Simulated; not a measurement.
Question: Neutral oganesson, [Rn] 5f14 6d10 7s2 7p6. Calculated with a radial shooting solver on a logarithmic mesh with Libxc functionals: non-relativistic Kohn-Sham, exchange-only LDA, spin-polarised, spherical densities, point nucleus. Every spin shell is full or empty, so the densities are truly spherical. Functionals are evaluated on that one density, not self-consistently. Rank these orbital-free kinetic functionals by their error against the exact value of the orbitals, and give that value: Thomas-Fermi, von Weizsacker, TF + vW/9, TF + vW/5, LC94, revAPBEK, Perdew 92, Pearson, DePristo-Kress, Ernzerhof.

Answer: Exact: 46303.5 hartree. From best to worst, with 100 (|E| - |E exact|)/|E exact| (equal figures are ties): LC94 +0.03, revAPBEK +0.15, DePristo-Kress -0.22, Ernzerhof -0.46, Perdew 92 -0.62, TF + vW/9 -0.63, Pearson -0.74, TF + vW/5 +2.13, Thomas-Fermi -4.08, von Weizsacker -68.96.

The run behind this took 0.74 s of wall time on one thread (processor not recorded).
